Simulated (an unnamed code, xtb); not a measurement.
Final energies of [O2Si]−, multiplicity 2 in kcal/mol relative to the start "all coordinates scaled by 1.25", each level at its own relaxed geometry (xtb for GFN2-xTB, else the unnamed code in def2-TZVPD; the unnamed code runs unrestricted). An optimiser finds the nearest stationary point, so a lower structure may exist.

GFN2-xTB has no spin polarisation.

The structure taken as zero, at r2SCAN0/def2-TZVPD:

```xyz
3

O      1.4407    -0.1904     0.0238
Si     0.0019     0.3661     0.0011
O     -1.4426    -0.1757    -0.0250
```
Charge -1, spin multiplicity 2.

```json
[
 {"start": "all coordinates scaled by 1.25", "ends at r2SCAN0 as": "same bonds (C2v)", "GFN2-xTB": "0.0", "PBE": "0.0", "r2SCAN0": "0.0"},
 {"start": "positions of Si2 and O3 exchanged", "ends at r2SCAN0 as": "lost O–Si; formed O–O (bonds: 1 O–O, 1 O–Si) (Cs)", "GFN2-xTB": "130.6", "PBE": "118.1", "r2SCAN0": "…"}
]
```

### Question
Estimate the withheld r2SCAN0 energies.

### Answer

- positions of Si2 and O3 exchanged, r2SCAN0: 128.9
